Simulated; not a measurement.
Gas-phase electronic energies from the program, PBE0-D4/def2-TZVP geometries. CCSD(T)/CBS adds triple-zeta CCSD(T) − MP2 to the extrapolated MP2 energy (def2 sets, frozen cores). Functionals use def2-TZVPP. B3LYP here is the variant with VWN-RPA as its local correlation; programs differ in this. Each species was taken in one conformer, which may not be the lowest.

`B[Si](O)(F)F` + `CNCN` → `BN(C)CN` + `O[SiH](F)F`  (cleavage of the B–Si bond)

`B[Si](O)(F)F`:

Cartesian coordinates in Å:
```
B -0.274 -0.243 -1.463
Si 0.035 0.353 0.423
O 0.577 -0.899 1.302
F 1.087 1.550 0.420
F -1.252 0.958 1.140
H -1.289 -0.012 -2.044
H 0.584 -0.840 -2.038
H 0.533 -0.867 2.260
```

`CNCN`:

Z-matrix (Å, degrees):
```
C
N 1 1.446
H 1 1.093 2 110.0
H 1 1.091 2 109.9 3 117.6
H 1 1.104 2 113.8 3 -120.8
C 2 1.453 1 114.0 3 66.7
H 2 1.012 1 110.1 3 -169.9
N 6 1.440 2 114.7 1 -75.2
H 6 1.094 2 107.1 1 164.3
H 6 1.103 2 112.1 1 47.0
H 8 1.013 6 109.8 2 -48.2
H 8 1.011 6 111.4 2 71.0
```

`BN(C)CN`:

Cartesian coordinates in Å:
```
B -0.247 -0.890 1.259
N 0.247 -0.284 0.118
C 1.493 -0.681 -0.502
C -0.387 0.817 -0.622
N -1.625 1.316 -0.127
H 0.388 -1.780 1.749
H -1.281 -0.535 1.742
H 1.328 -1.013 -1.533
H 1.943 -1.495 0.061
H 2.198 0.158 -0.534
H -0.532 0.479 -1.656
H 0.333 1.644 -0.664
H -2.332 0.592 -0.105
H -1.529 1.672 0.815
```

`O[SiH](F)F`:

```xyz
6

O    -1.000   -0.742    0.264
Si    0.332    0.046   -0.193
F     1.236    0.415    1.054
F    -0.027    1.427   -0.880
H    -1.619   -0.346    0.879
H     1.078   -0.800   -1.124
```

| level | ΔE (kcal/mol) |
| --- | --- |
| B3LYP-D4 | -44.4 |
| B2PLYP | -45.1 |
| r2SCAN | -45.1 |
| B3LYP | -43.9 |
| MP2/def2-TZVPP | -47.1 |
| SCS-MP2/def2-QZVPP | -45.5 |
| HF/CBS(def2) | -40.9 |
| CCSD/CBS(def2) | -43.6 |

**Question.** What does CCSD(T)/CBS give? (Estimate.)

**Answer.** Computed: -44.7 kcal/mol. The listed levels differ from it by 0.3, -0.4, -0.4, 0.8, -2.4, -0.8, 3.8, 1.1 kcal/mol.

Largest T1 diagnostic among the species: 0.012.

In def2-TZVPP, CCSD(T) changes the Hartree–Fock value by −4.4 kcal/mol (the triples alone add −1.0 kcal/mol) and MP2 changes it by −6.4 kcal/mol.

CCSD(T)/CBS has its own doubt, a few kJ/mol and more with outer-core shells, so smaller differences from it don't rank the levels.

Wall-clock times of runs on species here (6 to 14 atoms): PBE0-D4/def2-TZVPP single point (4 runs), 1.2 to 3.7 s each on 2 to 4 threads; B3LYP-D4/def2-TZVPP single point (4 runs), 1.9 to 6 s each on 2 to 4 threads; MP2/def2-QZVPP single point (4 runs), 8 to 34 s each on 2 to 4 threads; PBE0-D4/def2-TZVP relaxation (4 runs), 10 to 27 s each on 2 to 4 threads; CCSD(T)/def2-TZVPP single point (4 runs), 24 s to 8.4 min each on 2 to 4 threads; PBE0-D4/def2-TZVP vibrational analysis (3 runs), 49 s to 2.9 min each on 2 threads. They ran on various AMD EPYC and Arm Neoverse processors (where recorded). Some hosts were shared with other jobs. The program was a development build.
